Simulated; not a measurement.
Question: Valence configurations of At II. Method: scalar-relativistic Kohn-Sham, LDA (Slater exchange, Perdew-Wang correlation), spin-polarised, spherical densities, point nucleus; open shells are filled with parallel spins first (spin-orbit coupling, left out, can overturn this in heavy ions); computed with a radial shooting solver on a logarithmic mesh with Libxc functionals. Order these by energy: [Xe] 4f13 5d10 6s2 6p5; [Xe] 4f12 5d10 6s2 6p6; [Xe] 4f14 5d9 6s2 6p5; [Xe] 4f12.5 5d10 6s2 6p5.5; [Xe] 4f14 5d9.5 6s1.5 6p5; [Xe] 4f14 5d8 6s2 6p6; [Xe] 4f13 5d9 6s2 6p6; [Xe] 4f13.5 5d10 6s2 6p4.5; [Hg] 6p4; [Xe] 4f14 5d10 6s1 6p5.

Answer: From the lowest, in eV above it: [Hg] 6p4 0.000; [Xe] 4f14 5d10 6s1 6p5 13.636; [Xe] 4f14 5d9.5 6s1.5 6p5 24.591; [Xe] 4f14 5d9 6s2 6p5 35.979; [Xe] 4f14 5d8 6s2 6p6 75.035; [Xe] 4f13.5 5d10 6s2 6p4.5 97.281; [Xe] 4f13 5d10 6s2 6p5 199.44; [Xe] 4f13 5d9 6s2 6p6 240.79; [Xe] 4f12.5 5d10 6s2 6p5.5 306.54; [Xe] 4f12 5d10 6s2 6p6 418.67. NIST lists [Hg] 6p4 as the ground configuration; this level of theory agrees among the configurations tried. The energies are those of spherical high-spin densities, not of single terms.

Cost: 10 timed runs behind this took 0.31 to 0.33 s of wall time each (median 0.32 s), on one thread (processor not recorded).
